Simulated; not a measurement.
Program: an electronic-structure code. Geometries: PBE0-D4/def2-TZVP. ΔE: electronic, gas phase. CCSD(T)/CBS adds triple-zeta CCSD(T) − MP2 to the extrapolated MP2 energy (def2 sets, frozen cores). This one scheme is used for every species. Functionals use def2-TZVPP. One conformer a species, not always the lowest.

Consider the ligand exchange at a B–Cl bond: `NB(S)Cl` + CH₃OH → `COB(N)S` + HCl.

```tsv
level	ΔE (eV)
revPBE-D4	-0.23
PBE0-D4	-0.25
CAM-B3LYP-D4	-0.35
B2PLYP	-0.29
r2SCAN	-0.27
r2SCAN0	-0.28
BHLYP	-0.31
RPA@PBE/def2-TZVPP	-0.31
```

(1) What does CCSD(T)/CBS give? (Estimate.)

(2) What do rigid-rotor, harmonic-oscillator terms from PBE0-D4/def2-TZVP frequencies (298.15 K, 1 bar) make of the CCSD(T)/CBS value? (Best estimate.)

Largest T1 diagnostic among the species: 0.012.

Results:

(1) The calculation gave: -0.29 eV. The listed levels differ from it by 0.06, 0.04, -0.06, 0.00, 0.02, 0.01, -0.02, -0.02 eV.

(2) The calculation gave: ΔZPE = -0.09 eV, ΔH = -0.35 eV, ΔS = -13 J/(mol·K), ΔG = -0.31 eV.

Leaving LDA and LC-ωPBE aside and taking each functional with its dispersion term where it has one, the values spread over 0.13 eV, from CAM-B3LYP-D4 to revPBE-D4. LDA lies −0.14 eV from PBE without D4. The D4 term adds −0.03 eV with B3LYP and −0.02 eV with PBE0; it sums over pairs of atoms, weighted by their polarisabilities, and B3LYP, whose exchange is more repulsive, gets the larger term.

B3LYP here is the variant with VWN-RPA as its local correlation; programs differ in this.

CCSD(T)/CBS has its own doubt, a few kJ/mol and more with outer-core shells, so smaller differences from it don't rank the levels.

Wall times of runs on species here (2 to 11 atoms): revPBE-D4/def2-TZVPP single point (4 runs), 0.2 to 2 s each; CAM-B3LYP-D4/def2-TZVPP single point (4 runs), 0.25 to 3.3 s each; B3LYP-D4/def2-TZVPP single point (4 runs), 0.25 to 4.4 s each; PBE0-D4/def2-TZVP vibrational analysis (4 runs), 1.5 s to 2.3 min each. They ran on 2 to 4 threads of Arm Neoverse V1 (where recorded). Some hosts were shared, so the times are rough. The program was a development build.
